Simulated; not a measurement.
Values are calculated unless marked as measured or tabulated.
Species: Tb XXII. Configuration: [Ar] 3d10 4s2 4p5.5 4d8.5 (fractional occupations, a model configuration). Level of theory: Dirac Kohn-Sham, PBE, spin-unpolarised, spherical densities, finite nucleus; open shells fill j = l - 1/2 first; Fermi nuclear charge, rms radius 5.06 fm (a radial shooting solver on a logarithmic mesh with Libxc functionals).

Spin-orbit splittings of the eigenvalues, e(l+1/2) - e(l-1/2), with zeta = 2 splitting/(2l+1) and mean radii in bohr:

shell  occ.  splitting (eV)  zeta (eV)  <r> j=l-1/2  <r> j=l+1/2
2p        6           746.4      497.6      0.07590      0.08285
3p        6           155.0      103.4       0.2280       0.2409
3d       10           33.81      13.52       0.2132       0.2173
4p      5.5           40.01      26.67       0.5201       0.5431
4d      8.5           8.037      3.215       0.5497       0.5566
4f        0           1.732     0.4949       0.5511       0.5538
5p        0           13.74      9.158       0.9913        1.023
5d        0           2.824      1.130        1.075        1.084

Time and hardware: the calculation behind this took 0.09 s of wall time on one thread (processor not recorded).
